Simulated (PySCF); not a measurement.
# Property card for RuCp(CO)2(C6F5), `[O+]#[C-]->[Ru+]1234(<-[C-]#[O+])([c]5c(F)c(F)c(F)c(F)c5F)<-[cH]5[cH]->1[cH]->2[cH-]->3[cH]->45`

Species: RuCp(CO)2(C6F5), C13H5F5O2Ru (singlet state).
Cartesian coordinates in Å at the PBE0-D3(BJ)/def2-SVP level; atoms count from 1:
```xyz
26
C13H5F5O2Ru angstrom
Ru     0.677    1.087    0.256
C     -0.307    1.132    2.281
C      0.780    2.071    2.270
C      1.984    1.351    2.063
C      1.655   -0.042    1.943
C      0.247   -0.163    2.094
H     -1.359    1.364    2.433
H      0.696    3.148    2.413
H      2.984    1.778    2.015
H      2.355   -0.860    1.788
H     -0.320   -1.091    2.031
C      2.008    1.083   -1.045
O      2.851    1.101   -1.819
C     -0.214    2.454   -0.640
O     -0.734    3.338   -1.148
C     -0.362   -0.355   -0.813
C     -1.739   -0.287   -1.020
F     -2.435    0.781   -0.618
C     -2.463   -1.309   -1.632
F     -3.772   -1.198   -1.808
C     -1.804   -2.462   -2.051
F     -2.474   -3.445   -2.627
C     -0.430   -2.572   -1.854
F      0.206   -3.669   -2.240
C      0.258   -1.527   -1.240
F      1.572   -1.702   -1.062
```

**PBE0-D3(BJ)/def2-SVP geometry optimisation, gas phase, def2 core potentials past Kr (PySCF)**

- Rotational constants A, B, C: 0.452, 0.211, 0.184 GHz

From B3LYP/pcSseg-1 (def2-TZVP on Ru) ground state and GIAO shieldings (PySCF):

* Dipole moment: 5.80 D
* HOMO energy: -6.72 eV
* LUMO energy: -1.36 eV
* HOMO–LUMO gap: 5.36 eV
* 13C chemical shifts (computed TMS as zero) by class: 224.1 (C12/C14), 156.9 (C17/C25), 147.0 (C21), 146.4 (C19/C23), 124.9 (C16), 92.9 (C2/C3/C4/C5/C6) ppm
* 1H chemical shifts (computed TMS as zero) by class: 5.01 (H7/H8/H9/H10/H11) ppm

Monoisotopic mass (most abundant isotopes): 389.9253 u.

With B = h/(8π²I), that is 505.379 GHz u Å² over I, the principal moments of inertia are 1117.6, 2394.6 and 2751.6 u Å² (most abundant isotopes). In atomic units the dipole is 2.28 e·bohr (1 au = 2.5417 D). The rotational constants make it an asymmetric top with κ = (2B − A − C)/(A − C) = -0.8, nearer the prolate limit (−1).

Geometry: PBE0-D3(BJ)/def2-SVP; no solvent or vibrations. Atoms past krypton carry effective core potentials; spin–orbit coupling is left out. Atoms bound to Ru lack the heavy atom's spin–orbit term in their shielding, so their NMR values are less reliable. NMR classes are plain means over equivalent atoms (diastereotopic ones count apart unless rotation or inversion swaps them), as if these changed places fast; in this geometry the members of some classes differ.

For the NMR shielding job (B3LYP/pcSseg-1 (def2-TZVP on Ru)), hardware: 2 threads of an Intel Xeon Platinum 8259CL at 2.50 GHz, no GPU, shared host with 32 logical CPUs at a one-minute load of 36. Cost: 6.3 min wall, 13 min CPU, 3.5 GiB resident at most.
